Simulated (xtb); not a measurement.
H4Al2F2O4, singlet, at a GFN2-xTB geometry (such geometries of metal compounds can be far from the true shape), atoms displaced at random by about 0.02 Å a coordinate. Base run: GFN2-xTB (xtb).

Input for xtb:
```
$ xtb mol.xyz --gfn 2 --opt --json

# file mol.xyz
12

Al     1.36824003     0.00661678    -0.05173177
Al    -1.38077207    -0.04787606     0.02148900
F     -0.01306100     1.18146019     0.01452450
O      2.07160262     0.00328455     1.46749215
H      2.36373263     0.04666405     2.32390077
O      2.11160998     0.05127638    -1.48162061
H      2.17343105     0.00143221    -2.38660131
F      0.00701523    -1.16827777    -0.02567577
O     -2.12062141    -0.02132432     1.46032549
H     -2.22466674    -0.04294547     2.43623787
O     -2.07096116    -0.01987042    -1.42865812
H     -2.36283218    -0.02878910    -2.34287172
```

Base: optimiser steps 8.

A changed run: ΔE vs base (kJ/mol) -31.3; optimiser steps 8.

### Question
Name the change that produced these shifts.
A) opt level = loose
B) opt level = tight
C) opt level = extreme
D) alpb = hexane
E) alpb = benzene

### Answer
D, alpb = hexane
